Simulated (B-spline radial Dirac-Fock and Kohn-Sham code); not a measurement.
Magnetic form factor of the 5d shell of Rf³¹⁺

System: Rf³¹⁺ in the configuration [Xe] 4f14 5d5 (predicted ground configuration).

The run's input, task.json:

```json
{"items": [{
  "Z": 104,
  "q": 31,
  "cfg": [[1, 0, 2], [2, 0, 2], [2, 1, 6], [3, 0, 2], [3, 1, 6], [3, 2, 10], [4, 0, 2], [4, 1, 6], [4, 2, 10], [4, 3, 14], [5, 0, 2], [5, 1, 6], [5, 2, 5]],
  "A": 267,
  "rrms": 5.9532,
  "do": ["scatter"],
  "s": [0.0, 0.06, 0.07, 0.09, 0.11, 0.14, 0.17, 0.22, 0.27, 0.34, 0.43, 0.53, 0.67, 0.83, 1.05, 1.31, 1.64, 2.05, 2.57, 3.22, 4.03, 5.04, 6.31],
  "pz": [0, 0.1, 0.15, 0.21, 0.31, 0.45, 0.65, 0.94, 1.4, 2.0, 2.9, 4.2, 6.1, 8.9, 13.0, 19.0, 27.0, 40.0, 58.0, 84.0, 120.0],
  "hv_scatter": [1000, 2000, 5000, 8047.8, 10000, 17479.3, 200000, 500000]
}]}
```

Command: `python xray_run.py task.json out`

Model: relativistic Hartree-Fock (Dirac-Fock) wave functions, averaged over the configuration. Program: a radial B-spline solver. ⟨j_K⟩ is the integral of the 5d radial density with the spherical Bessel function j_K(4πsr), s = sin θ/λ.

| s (Å⁻¹) | ⟨j0⟩ | ⟨j2⟩ | ⟨j4⟩ |
| --- | --- | --- | --- |
| 0 | 1.0000 | 0.0000 | 0.0000 |
| 0.06 | 0.9891 | 0.0043 | 0.0000 |
| 0.07 | 0.9852 | 0.0059 | 0.0000 |
| 0.09 | 0.9757 | 0.0097 | 0.0000 |
| 0.11 | 0.9638 | 0.0144 | 0.0001 |
| 0.14 | 0.9419 | 0.0230 | 0.0002 |
| 0.17 | 0.9154 | 0.0333 | 0.0004 |
| 0.22 | 0.8617 | 0.0539 | 0.0011 |
| 0.27 | 0.7980 | 0.0776 | 0.0023 |
| 0.34 | 0.6960 | 0.1139 | 0.0055 |
| 0.43 | 0.5530 | 0.1607 | 0.0127 |
| 0.53 | 0.3939 | 0.2049 | 0.0257 |
| 0.67 | 0.2001 | 0.2405 | 0.0516 |
| 0.83 | 0.0496 | 0.2355 | 0.0869 |
| 1.05 | -0.0281 | 0.1673 | 0.1260 |
| 1.31 | -0.0029 | 0.0647 | 0.1327 |

Radial moments of the shell: ⟨r²⟩ = 0.4120, ⟨r⁴⟩ = 0.2354, ⟨r⁶⟩ = 0.1704 in powers of bohr.

Values without a named source are computed, but for edge energies of neutral atoms, which are taken from tables.
